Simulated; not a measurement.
All-electron atom: Sn14+ in [Ar] 3d9 4s2 4p6 4d1 (not the ground configuration).

Method: non-relativistic Kohn-Sham, PBE, spin-polarised, spherical densities, point nucleus; open shells are filled with parallel spins first (spin-orbit coupling, left out, can overturn this in heavy ions); relativity is left out, which matters for an element this heavy; computed with a radial shooting solver on a logarithmic mesh with Libxc functionals.

Energy parts (hartree):
total: -5937.95518
kinetic: 5936.14714
electron-nucleus: -13655.64664
Hartree: 1929.10802
exchange-correlation: -147.56371

Orbitals (lengths in bohr, moments of r in powers of bohr):
| orbital | occ. | eigenvalue (hartree) | <r^2> | <r> |
|---|---|---|---|---|
| 1s up | 1 | -1041.406 | 0.001238 | 0.03043 |
| 1s down | 1 | -1041.405 | 0.001238 | 0.03043 |
| 2s up | 1 | -165.2765 | 0.02025 | 0.1313 |
| 2s down | 1 | -165.1701 | 0.02024 | 0.1313 |
| 2p up | 3 | -155.5028 | 0.01526 | 0.1120 |
| 2p down | 3 | -155.4252 | 0.01524 | 0.1120 |
| 3s up | 1 | -41.77709 | 0.1383 | 0.3482 |
| 3s down | 1 | -41.67679 | 0.1384 | 0.3484 |
| 3p up | 3 | -37.78726 | 0.1325 | 0.3383 |
| 3p down | 3 | -37.68170 | 0.1326 | 0.3386 |
| 3d up | 5 | -30.49140 | 0.1114 | 0.3073 |
| 3d down | 4 | -30.36138 | 0.1117 | 0.3076 |
| 4s up | 1 | -15.23956 | 0.6631 | 0.7690 |
| 4s down | 1 | -15.16137 | 0.6646 | 0.7698 |
| 4p up | 3 | -13.76797 | 0.7002 | 0.7879 |
| 4p down | 3 | -13.69036 | 0.7023 | 0.7890 |
| 4d up | 1 | -11.22072 | 0.7765 | 0.8248 |
| 4d down | 0 | -11.14401 | 0.7803 | 0.8266 |

The highest occupied level is 4d up at -305.33 eV. Summed over all electrons, <r^2> = 8.522 bohr^2, which gives a Langevin (diamagnetic) susceptibility term of -6.75 x 10^-6 cm^3/mol. Virial ratio -V/T = 2.00030. The spin density at the nucleus is -1.117 e/bohr^3 (1s -0.166, 2s -3.111, 3s 1.672, 4s 0.488). The density falls to 0.001 e/bohr^3 at r = 1.89 bohr. Spin moment in Bohr magnetons: 2.

Cost: the run behind this needed 0.2 s (wall time) on one thread (processor not recorded).
